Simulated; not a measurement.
Reactions of CH₈B₂OSi, SMILES `OBCB[SiH3]`.

Computed with an electronic-structure code on PBE0-D4/def2-TZVP structures; ΔE is electronic, products minus reactants. CCSD(T)/CBS adds triple-zeta CCSD(T) − MP2 to the extrapolated MP2 energy (def2 sets, frozen cores). This one scheme is used for every species. DFT in def2-TZVPP. Scalar relativity is left out up to krypton. One conformer a species, not always the lowest.

```tsv
reaction	PBE-D4 (kJ/mol)	CCSD(T)/CBS(def2) (kJ/mol)
`OBCB[SiH3]` + `OCF` → `FCOB[SiH3]` + `CBO`	-104	-110
`OBCB[SiH3]` + `OCO` → `OBOCO` + `CB[SiH3]`	-100	-106
`OBCB[SiH3]` + `OCS` → `OBSCO` + `CB[SiH3]`	-68	-63
`OBCB[SiH3]` + H₂ → `BO` + `CB[SiH3]`	10	4
`OBCB[SiH3]` + `BS` → `BSCB[SiH3]` + `BO`	73	71
`OBCB[SiH3]` + `CC(=N)S` → `CC(=N)SBO` + `CB[SiH3]`	-48	-45
`OBCB[SiH3]` + `[SiH3]C#CS` → `[SiH3]C#CS[SiH3]` + `BCBO`	-65	-75
`OBCB[SiH3]` + `OCS` → `[SiH3]BOCS` + `CBO`	-130	-133
`OBCB[SiH3]` + `[NH2][Zn][OH]` → `[OH][Zn][NH]B[SiH3]` + `CBO`	-140	-142
`OBCB[SiH3]` + `C[SiH](N)S` → `C[SiH](S)N[SiH3]` + `BCBO`	-54	-72
```

Largest T1 diagnostic: 0.017, for `[OH][Zn][NH]B[SiH3]`.

Wall times of runs on species here: PBE0-D4/def2-TZVP vibrational analysis (14 runs), 0.15 s to 5.6 min each. They ran on 2 to 4 threads of various AMD EPYC, Arm Neoverse and Intel Xeon processors (where recorded). Some shared hosts; development build.
